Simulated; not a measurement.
Polarisability of neutral beryllium, [He] 2s2, at imaginary frequency. Method: scalar-relativistic Kohn-Sham, LB94 model potential, spin-polarised, spherical densities, finite nucleus; Fermi nuclear charge, rms radius 2.519 fm; computed with a radial shooting solver on a logarithmic mesh with Libxc functionals. Response by self-consistent Sternheimer equations with the Hartree and adiabatic LDA kernel, the relativistic mass of each level held fixed and spin-orbit coupling left out.

w (hartree)  alpha1(iw) (bohr^3)  alpha2(iw) (bohr^5)
0.00266                    42.84                342.3
0.0143                     42.57                341.5
0.0360                     41.16                337.1
0.0697                     37.16                323.6
0.118                      29.83                293.8
0.186                      20.76                243.8
0.280                      12.77                179.9
0.413                      7.238                117.1
0.605                      3.894                67.92
0.892                      2.004                35.53
1.35                      0.9773                16.79
2.12                      0.4435                7.040
3.59                      0.1814                2.502
6.94                     0.06048               0.6783
17.5                     0.01168               0.1077

Static values: alpha1 = 42.85 bohr^3 (6.349 angstrom^3; uncoupled 81.52), alpha2 = 342.3 bohr^5, alpha3 = 5033 bohr^7. C6 = 250.1, C8 = 12410, triple-dipole C9 = 7953 atomic units. One-pole (London) frequency 4 C6 / (3 alpha1^2) = 0.182 hartree, against 0.321 for minus the highest occupied eigenvalue. Recommended static value: 37.74 bohr^3 (Schwerdtfeger and Nagle, 2023 table).

The calculation behind this needed 0.14 s (wall time) on one thread (processor not recorded).
